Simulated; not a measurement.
Valence configurations of the bohrium ion Bh2+ (all share [Rn]). Method: scalar-relativistic Kohn-Sham, PBE, spin-unpolarised, spherical densities, finite nucleus; Fermi nuclear charge, rms radius 5.97 fm (estimated from 0.836 A^(1/3) + 0.57 fm); computed with a radial shooting solver on a logarithmic mesh with Libxc functionals. Energies are relative to 5f14 6d4 7s1; eigenvalues in eV.

[
 {"valence": "5f14 6d4 7s1", "E (eV)": "0.000", "e(5f)": "-55.033", "e(6d)": "-21.601", "e(7p)": "-", "e(7s)": "-22.798"},
 {"valence": "5f14 6d3.5 7s1 7p0.5", "E (eV)": "4.169", "e(5f)": "-57.026", "e(6d)": "-23.019", "e(7p)": "-14.329", "e(7s)": "-23.825"},
 {"valence": "5f14 6d3 7s1 7p1", "E (eV)": "8.695", "e(5f)": "-59.036", "e(6d)": "-24.431", "e(7p)": "-15.022", "e(7s)": "-24.834"},
 {"valence": "5f14 6d4 7p1", "E (eV)": "9.313", "e(5f)": "-56.965", "e(6d)": "-23.148", "e(7p)": "-14.540", "e(7s)": "-"},
 {"valence": "5f13.5 6d4 7s1.5", "E (eV)": "16.982", "e(5f)": "-59.091", "e(6d)": "-22.961", "e(7p)": "-", "e(7s)": "-23.557"},
 {"valence": "5f13.5 6d4.5 7s1", "E (eV)": "17.333", "e(5f)": "-58.052", "e(6d)": "-22.309", "e(7p)": "-", "e(7s)": "-23.128"},
 {"valence": "5f13.5 6d3 7s1.5 7p1", "E (eV)": "26.677", "e(5f)": "-63.185", "e(6d)": "-25.858", "e(7p)": "-15.414", "e(7s)": "-25.613"},
 {"valence": "5f13 6d4.5 7s1 7p0.5", "E (eV)": "40.568", "e(5f)": "-63.117", "e(6d)": "-24.473", "e(7p)": "-14.614", "e(7s)": "-24.486"},
 {"valence": "5f13 6d4 7s1 7p1", "E (eV)": "45.689", "e(5f)": "-65.168", "e(6d)": "-25.931", "e(7p)": "-15.309", "e(7s)": "-25.513"},
 {"valence": "5f12 6d6 7s1", "E (eV)": "76.332", "e(5f)": "-67.153", "e(6d)": "-24.367", "e(7p)": "-", "e(7s)": "-24.017"}
]

NIST lists [Rn] 5f14 6d4 7s1 as the ground configuration; this level of theory agrees among the configurations tried. The energies are those of spherical spin-averaged densities, not of single terms.

Timing: 10 timed runs behind this took 0.14 to 0.15 s of wall time each (median 0.15 s), on one thread (processor not recorded).
